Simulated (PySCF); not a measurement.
H₂Al₂F₄O₂, singlet, at a GFN2-xTB geometry (such geometries of metal compounds can be far from the true shape); DF-CAMB3LYP/6-31G** run with PySCF.

PySCF was given this input:
```python
from pyscf import gto, scf, dft

mol = gto.Mole()
mol.atom = '''
    Al    1.32132977    0.15155111   -0.00433583
    Al   -1.32132977   -0.15155111    0.00433583
    O    -0.13922534    1.21389574    0.00107476
    H    -0.24817498    2.16381979    0.00191581
    F     2.10252765    0.23987799    1.43125688
    F     2.09292364    0.24132309   -1.44502389
    O     0.13922534   -1.21389574   -0.00107476
    H     0.24817498   -2.16381979   -0.00191581
    F    -2.09292364   -0.24132309    1.44502389
    F    -2.10252765   -0.23987799   -1.43125688
'''
mol.basis = '6-31g**'
mol.verbose = 4
mol.build()

mf = dft.RKS(mol)
mf.xc = 'camb3lyp'
mf.grids.level = 5
mf = mf.density_fit(auxbasis='def2-universal-jkfit')
mf.kernel()
mf.analyze()
```

The log (banner, timings and long lists left out):

```
PySCF version 2.14.0

[INPUT] verbose = 4
[INPUT] num. atoms = 10
[INPUT] num. electrons = 80
[INPUT] charge = 0
[INPUT] spin (= nelec alpha-beta = 2S) = 0
[INPUT] symmetry False subgroup None
[INPUT] Mole.unit = angstrom
[INPUT] Symbol           X                Y                Z      unit          X                Y                Z       unit  Magmom
[INPUT]  1 Al     1.321329770000   0.151551110000  -0.004335830000 AA    2.496951385535   0.286390091774  -0.008193531223 Bohr   0.0
[INPUT]  2 Al    -1.321329770000  -0.151551110000   0.004335830000 AA   -2.496951385535  -0.286390091774   0.008193531223 Bohr   0.0
[INPUT]  3 O     -0.139225340000   1.213895740000   0.001074760000 AA   -0.263097762199   2.293930492376   0.002031002050 Bohr   0.0
[INPUT]  4 H     -0.248174980000   2.163819790000   0.001915810000 AA   -0.468982743169   4.089026786014   0.003620356207 Bohr   0.0
[INPUT]  5 F      2.102527650000   0.239877990000   1.431256880000 AA    3.973201427825   0.453303704411   2.704683517099 Bohr   0.0
[INPUT]  6 F      2.092923640000   0.241323090000  -1.445023890000 AA    3.955052479228   0.456034547634  -2.730699395554 Bohr   0.0
[INPUT]  7 O      0.139225340000  -1.213895740000  -0.001074760000 AA    0.263097762199  -2.293930492376  -0.002031002050 Bohr   0.0
[INPUT]  8 H      0.248174980000  -2.163819790000  -0.001915810000 AA    0.468982743169  -4.089026786014  -0.003620356207 Bohr   0.0
[INPUT]  9 F     -2.092923640000  -0.241323090000   1.445023890000 AA   -3.955052479228  -0.456034547634   2.730699395554 Bohr   0.0
[INPUT] 10 F     -2.102527650000  -0.239877990000  -1.431256880000 AA   -3.973201427825  -0.453303704411  -2.704683517099 Bohr   0.0

nuclear repulsion = 595.188376085141
number of shells = 58
number of NR pGTOs = 278
number of NR cGTOs = 130
basis = 6-31g**
ecp = {}

******** <class 'pyscf.df.df_jk.DFRKS'> ********
method = DFRKS
initial guess = minao
damping factor = 0
level_shift factor = 0
DIIS = <class 'pyscf.scf.diis.CDIIS'>
diis_start_cycle = 1
diis_space = 8
diis_damp = 0
SCF conv_tol = 1e-09
SCF conv_tol_grad = None
SCF max_cycles = 50
direct_scf = False
XC library pyscf.dft.libxc version 7.1.2
    S. Lehtola, C. Steigemann, M. J. T. Oliveira, and M. A. L. Marques,  SoftwareX 7, 1–5 (2018)
XC functionals = camb3lyp
    T. Yanai, D. P. Tew, and N. C. Handy,  Chem. Phys. Lett. 393, 51 (2004)
radial grids:
    Treutler-Ahlrichs [JCP 102, 346 (1995); DOI:10.1063/1.469408] (M4) radial grids

becke partition: Becke, JCP 88, 2547 (1988); DOI:10.1063/1.454033
pruning grids: <function nwchem_prune>
grids dens level: 5
symmetrized grids: False
atomic radii adjust function: <function treutler_atomic_radii_adjust>
small_rho_cutoff = 0
Set gradient conv threshold to 3.16228e-05
Initial guess from minao.
tot grids = 394648
******** <class 'pyscf.df.df.DF'> ********
auxbasis = def2-universal-jkfit
Create RSH-DF object <pyscf.df.df.DF object> for omega=0.33
******** <class 'pyscf.df.df.DF'> ********
auxbasis = auxmol.basis = def2-universal-jkfit
init E= -1036.74018135258
  HOMO = -0.501652921401183  LUMO = -0.0980137959240963  gap/eV = 10.98358
cycle= 1 E= -1035.90530217184  delta_E= 0.835  |g|= 1.36  |ddm|=  2.9
  HOMO = -0.302151974047807  LUMO = 0.0311394487807068  gap/eV = 9.06932
cycle= 2 E= -1035.79847324049  delta_E= 0.107  |g|= 1.66  |ddm|= 1.99
  HOMO = -0.44255744370356  LUMO = 0.0129682132094482  gap/eV = 12.39548
cycle= 3 E= -1036.22168269269  delta_E= -0.423  |g|= 0.0732  |ddm|= 1.08
  HOMO = -0.440649818846858  LUMO = 0.0137874882351117  gap/eV = 12.36587
cycle= 4 E= -1036.22228974149  delta_E= -0.000607  |g|= 0.0481  |ddm|= 0.0746
  HOMO = -0.440612332148361  LUMO = 0.0158840306817796  gap/eV = 12.42190
cycle= 5 E= -1036.22268809139  delta_E= -0.000398  |g|= 0.00481  |ddm|= 0.0289
  HOMO = -0.44058606111407  LUMO = 0.0157968135788846  gap/eV = 12.41881
cycle= 6 E= -1036.22269318535  delta_E= -5.09e-06  |g|= 0.000677  |ddm|= 0.00397
  HOMO = -0.440665878550644  LUMO = 0.015732692237044  gap/eV = 12.41924
cycle= 7 E= -1036.22269332615  delta_E= -1.41e-07  |g|= 0.000131  |ddm|= 0.000993
  HOMO = -0.44065381364389  LUMO = 0.0157364688993185  gap/eV = 12.41901
cycle= 8 E= -1036.22269333168  delta_E= -5.52e-09  |g|= 1.78e-05  |ddm|= 0.000175
  HOMO = -0.440655121924564  LUMO = 0.0157345017709352  gap/eV = 12.41899
cycle= 9 E= -1036.22269333188  delta_E= -2.04e-10  |g|= 2.8e-06  |ddm|= 4.73e-05
  HOMO = -0.440655352901047  LUMO = 0.015734648020397  gap/eV = 12.41900
Extra cycle  E= -1036.22269333188  delta_E= -2.73e-12  |g|= 2.64e-06  |ddm|= 4.66e-06
converged SCF energy = -1036.22269333188
**** SCF Summaries ****
Total Energy =                       -1036.222693331882510
Nuclear Repulsion Energy =             595.188376085141158
One-electron Energy =                -2629.622267741232008
Two-electron Energy =                  998.211198324208453
Two-electron Coulomb Energy =         1095.789795003034897
DFT Exchange-Correlation Energy =      -97.578596678826429
HOMO-LUMO gap [eV] =                    12.419004490741578
**** MO energy ****
MO #1   energy= -56.1509324800111  occ= 2
MO #2   energy= -56.1509221329065  occ= 2
MO #3   energy= -24.7251334826161  occ= 2
MO #4   energy= -24.7251303837106  occ= 2
MO #5   energy= -24.7251081388341  occ= 2
MO #6   energy= -24.7251048267958  occ= 2
MO #7   energy= -19.2908779391034  occ= 2
MO #8   energy= -19.2908511759721  occ= 2
MO #9   energy= -4.24729153542775  occ= 2
MO #10  energy= -4.24726712675696  occ= 2
MO #11  energy= -2.801686749144    occ= 2
MO #12  energy= -2.80120402015377  occ= 2
MO #13  energy= -2.80113593753746  occ= 2
MO #14  energy= -2.80103385997766  occ= 2
MO #15  energy= -2.79861351560431  occ= 2
MO #16  energy= -2.79857439350539  occ= 2
MO #17  energy= -1.21919912880605  occ= 2
MO #18  energy= -1.21701644945593  occ= 2
MO #19  energy= -1.20887303139031  occ= 2
MO #20  energy= -1.20871938696601  occ= 2
MO #21  energy= -1.15905596390398  occ= 2
MO #22  energy= -1.13772082141154  occ= 2
MO #23  energy= -0.724604540688441 occ= 2
MO #24  energy= -0.62656140524146  occ= 2
MO #25  energy= -0.584480219850965 occ= 2
MO #26  energy= -0.543902531632592 occ= 2
MO #27  energy= -0.527166176410208 occ= 2
MO #28  energy= -0.525610352359227 occ= 2
MO #29  energy= -0.504435728611902 occ= 2
MO #30  energy= -0.49940879666456  occ= 2
MO #31  energy= -0.480607685181016 occ= 2
MO #32  energy= -0.480514182886011 occ= 2
MO #33  energy= -0.474476393425171 occ= 2
MO #34  energy= -0.473573811541331 occ= 2
MO #35  energy= -0.465922057885701 occ= 2
MO #36  energy= -0.459095716904668 occ= 2
MO #37  energy= -0.457273697276591 occ= 2
MO #38  energy= -0.451782306707178 occ= 2
MO #39  energy= -0.441978892522246 occ= 2
MO #40  energy= -0.440655352901047 occ= 2
MO #41  energy= 0.015734648020397  occ= 0
MO #42  energy= 0.0531284768269522 occ= 0
MO #43  energy= 0.0738280428502209 occ= 0
MO #44  energy= 0.102242600341692  occ= 0
MO #45  energy= 0.109179241798384  occ= 0
MO #46  energy= 0.118707534498437  occ= 0
MO #47  energy= 0.172640826322124  occ= 0
MO #48  energy= 0.175059592560779  occ= 0
 ** Mulliken pop on meta-lowdin orthogonal AOs  **
 ** Mulliken pop  **
 ** Mulliken atomic charges  **
charge of    0Al =      1.30962
charge of    1Al =      1.30962
charge of    2O =     -0.69941
charge of    3H =      0.38215
charge of    4F =     -0.49618
charge of    5F =     -0.49618
charge of    6O =     -0.69941
charge of    7H =      0.38215
charge of    8F =     -0.49618
charge of    9F =     -0.49618
Dipole moment(X, Y, Z, Debye): -0.00000,  0.00000,  0.00000
```
